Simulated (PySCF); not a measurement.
Molecule: SMILES Br[SiH2]OC1CC1, C3H7BrOSi.

Cartesian coordinates in Å; atom numbers follow the order of the lines, from 1:
```xyz
13

Br    2.9444   -0.6303    2.5021
Si    1.9510    0.3275    0.7763
O     0.3210    0.0911    0.9831
C    -0.6170    0.4533    0.0195
C    -1.8476   -0.3777   -0.0693
C    -0.8213   -0.4345   -1.1709
H     2.4370   -0.3236   -0.4715
H     2.2900    1.7775    0.7863
H    -0.7184    1.5374   -0.1214
H    -2.8023    0.1197   -0.2571
H    -1.8951   -1.2297    0.6133
H    -0.2004   -1.3327   -1.2256
H    -1.0502    0.0230   -2.1370
```

Geometry PBE0-D3(BJ)/def2-SVP throughout; GIAO in PySCF 2.14, gas phase, one conformer, non-relativistic; equivalent atoms averaged; functional PBE0.

**Question.** How do the shifts δ (against HBr, TMS, H2O at the same level) depend on the basis set? (ppm; last column core-seconds on shared hosts with different chips, so compare them loosely)

**Answer.** 
| basis set | functions | Br1 | Si2 | O3 | C4 | C5/C6 | H7/H8 | H9 | H11/H12 | H10/H13 | core-s |
| --- | --- | --- | --- | --- | --- | --- | --- | --- | --- | --- | --- |
| STO-3G | 54 | -296.4 | -11.3 | -71.5 | 46.7 | 14.9 | 2.76 | 1.34 | 0.70 | 0.53 | 5 |
| pcSseg-0 | 88 | -197.8 | -2.4 | 30.6 | 52.1 | 10.8 | 5.94 | 2.90 | 1.05 | 0.86 | 7.3 |
| 6-31G | 90 | -147.2 | 39.3 | 25.2 | 48.6 | 10.8 | 5.45 | 3.18 | 0.95 | 0.78 | 10 |
| 6-31G* | 120 | -111.6 | 21.9 | 42.6 | 46.7 | 9.1 | 5.72 | 3.42 | 0.73 | 0.56 | 13 |
| cc-pVDZ | 136 | -57.0 | -0.2 | 60.0 | 47.8 | 9.2 | 5.52 | 3.25 | 0.58 | 0.38 | 17 |
| def2-SVP | 141 | -64.5 | -8.2 | 58.7 | 45.9 | 7.6 | 5.53 | 3.09 | 0.54 | 0.35 | 15 |
| pcSseg-1 | 168 | -45.1 | -2.5 | 59.7 | 48.4 | 8.4 | 5.51 | 3.31 | 0.72 | 0.52 | 14 |
| aug-cc-pVDZ | 218 | -28.0 | -3.0 | 55.3 | 47.0 | 8.2 | 5.85 | 3.46 | 0.64 | 0.50 | 30 |
| def2-TZVP | 251 | -23.6 | -8.4 | 65.3 | 48.5 | 7.8 | 5.86 | 3.44 | 0.62 | 0.48 | 39 |
| cc-pVTZ | 295 | -23.8 | -2.1 | 62.6 | 48.4 | 8.1 | 5.67 | 3.41 | 0.60 | 0.47 | 50 |
| pcSseg-2 | 348 | -16.4 | -7.7 | 61.2 | 50.2 | 8.5 | 5.65 | 3.41 | 0.64 | 0.48 | 44 |

**Question.** Which nucleus moves most, in ppm?

**Answer.** Br1 (bromine bonded to Si): from -296.4 ppm with STO-3G to -16.4 ppm with pcSseg-2. The smallest spread is 0.51 ppm, at H11/H12. Proton shifts span only some 12 ppm, so a few tenths of a ppm matter as much there as several ppm in carbon.

**Question.** Taking the largest basis, pcSseg-2 (348 functions), as the yardstick, rank the others by their worst heavy-atom deviation.

**Answer.** def2-TZVP 7.2 ppm (251 functions), cc-pVTZ 7.4 ppm (295 functions), aug-cc-pVDZ 11.6 ppm (218 functions), pcSseg-1 28.7 ppm (168 functions), cc-pVDZ 40.7 ppm (136 functions), def2-SVP 48.1 ppm (141 functions), 6-31G* 95.3 ppm (120 functions), 6-31G 130.8 ppm (90 functions), pcSseg-0 181.4 ppm (88 functions), STO-3G 280.0 ppm (54 functions).

Relativistic effects, spin–orbit coupling among them, are left out; they matter for Br and for the light atoms bonded to it.

A small basis that lands close on one nucleus may do so by chance; judge by the trend and by all nuclei.

Hardware used for the timed runs behind this: one thread of Arm Neoverse V1 or Arm Neoverse V2 (where recorded). Some machines were shared with other jobs.
